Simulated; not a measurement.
Basis sets compared for the cluster NbC8⁺. Total charge 1; singlet. Geometry PBE-D4/def2-SVP. The program on 4 threads of Intel Xeon on a shared host; times are rough, and most runs start from earlier orbitals.

Cartesian coordinates in Å:
```
Nb -1.7214 -2.2040 -0.8733
C 1.3610 0.7726 -0.7969
C -1.0153 -0.1176 1.2993
C 1.7835 1.7342 0.0648
C -1.6151 -1.1225 0.6298
C -0.2077 -1.0898 -1.3701
C 0.8443 1.4021 0.9186
C -0.1869 0.8226 1.5342
C 0.7575 -0.1976 -1.4064
```

In the def2 sets Nb takes a core potential; there is no spin–orbit coupling. The restricted singlet is unstable towards broken spin symmetry in Hartree–Fock (as tested in another run); at PBE-D4/def2-SVP, PBE-D4/def2-TZVP, PBE0-D4/def2-SVP, PBE0-D4/def2-TZVP this wasn't settled. No other spin state of charge 1 was run. The structure comes from a short search, and lower isomers may exist.

| level | functions | energy (Eh) | HOMO (eV) | LUMO (eV) | wall time |
| --- | --- | --- | --- | --- | --- |
| PBE-D4/def2-SVP | 143 | -360.6226 | -9.64 | -8.92 | 1.4 s |
| PBE0-D4/def2-SVP | 143 | -360.5455 | -10.52 | -8.05 | 2 s |

**Question.** Estimate the rows for PBE-D4/def2-TZVP (with forces), PBE0-D4/def2-TZVP.

**Answer.** 
```csv
level,functions,energy (Eh),HOMO (eV),LUMO (eV),wall time
PBE-D4/def2-TZVP (with forces),288,-360.9639,-9.59,-8.89,4 s
PBE0-D4/def2-TZVP,288,-360.8879,-10.44,-7.97,8.5 s
```
